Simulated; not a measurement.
At IV, configuration [Xe] 4f13.5 5d9.5 6s2 6p3 (fractional occupations, a model configuration). Calculated with a radial shooting solver on a logarithmic mesh with Libxc functionals: scalar-relativistic Kohn-Sham, LDA (Slater exchange, Perdew-Wang correlation), spin-polarised, spherical densities, finite nucleus; open shells are filled with parallel spins first (spin-orbit coupling, left out, can overturn this in heavy ions); Fermi nuclear charge, rms radius 5.5391 fm.

Normalised radial functions P(r) = r R(r), r in bohr:

r,5p down,6s up,6p down
0.001676,0.0083,0.0652,0.0032
0.001951,0.0107,0.0714,0.0041
0.002253,0.0135,0.0773,0.0052
0.002623,0.0172,0.0837,0.0067
0.003029,0.0216,0.0895,0.0084
0.003526,0.0275,0.0953,0.0107
0.004105,0.0350,0.1004,0.0136
0.004741,0.0438,0.1042,0.0170
0.005519,0.0552,0.1065,0.0214
0.006374,0.0685,0.1067,0.0266
0.007421,0.0857,0.1040,0.0332
0.008639,0.1063,0.0977,0.0413
0.009977,0.1294,0.0877,0.0502
0.01161,0.1578,0.0721,0.0612
0.01341,0.1882,0.0521,0.0730
0.01562,0.2233,0.0254,0.0867
0.01818,0.2601,-0.0067,0.1009
0.02099,0.2944,-0.0409,0.1142
0.02444,0.3262,-0.0788,0.1265
0.02823,0.3476,-0.1131,0.1348
0.03286,0.3548,-0.1431,0.1375
0.03795,0.3402,-0.1603,0.1317
0.04418,0.2952,-0.1604,0.1141
0.05143,0.2143,-0.1369,0.0825
0.0594,0.1031,-0.0905,0.0391
0.06915,-0.0450,-0.0181,-0.0185
0.07986,-0.2006,0.0644,-0.0788
0.09297,-0.3555,0.1504,-0.1386
0.1082,-0.4655,0.2132,-0.1806
0.125,-0.4936,0.2298,-0.1902
0.1455,-0.4142,0.1858,-0.1576
0.168,-0.2289,0.0846,-0.0837
0.1956,0.0573,-0.0651,0.0287
0.2259,0.3565,-0.2089,0.1444
0.263,0.6137,-0.3096,0.2403
0.3062,0.7184,-0.3102,0.2720
0.3536,0.6211,-0.2005,0.2215
0.4117,0.3100,0.0086,0.0857
0.4754,-0.1231,0.2366,-0.0918
0.5535,-0.6163,0.4251,-0.2770
0.6444,-1.0215,0.4829,-0.3977
0.7442,-1.2373,0.3817,-0.4080
0.8663,-1.2562,0.1267,-0.2922
1,-1.1063,-0.1951,-0.0807
1.165,-0.8455,-0.5310,0.2004
1.356,-0.5648,-0.7803,0.4759
1.566,-0.3394,-0.8904,0.6765
1.823,-0.1720,-0.8670,0.7872
2.105,-0.0780,-0.7402,0.7874
2.451,-0.0285,-0.5479,0.6942
2.831,-0.0092,-0.3616,0.5501
3.295,-0.0022,-0.2009,0.3805
3.836,-0.0004,-0.0942,0.2294
4.43,-0.0001,-0.0386,0.1234
5.158,0.0000,-0.0122,0.0542
5.957,0.0000,-0.0033,0.0207
6.934,0.0000,-0.0006,0.0061

5p down: eigenvalue -154.81 eV, 3 radial nodes at r = 0.0662, 0.190, 0.458 bohr, <r> = 0.883 bohr, 90 % of the charge inside 1.26 bohr. 6s up: eigenvalue -51.301 eV, 5 radial nodes at r = 0.0176, 0.0715, 0.184, 0.409, 0.919 bohr, <r> = 1.80 bohr, 90 % of the charge inside 2.56 bohr. 6p down (empty): eigenvalue -33.210 eV, 4 radial nodes at r = 0.0660, 0.189, 0.442, 1.05 bohr, <r> = 2.19 bohr, 90 % of the charge inside 3.14 bohr.

The run behind this needed 0.23 s on one thread (processor not recorded).
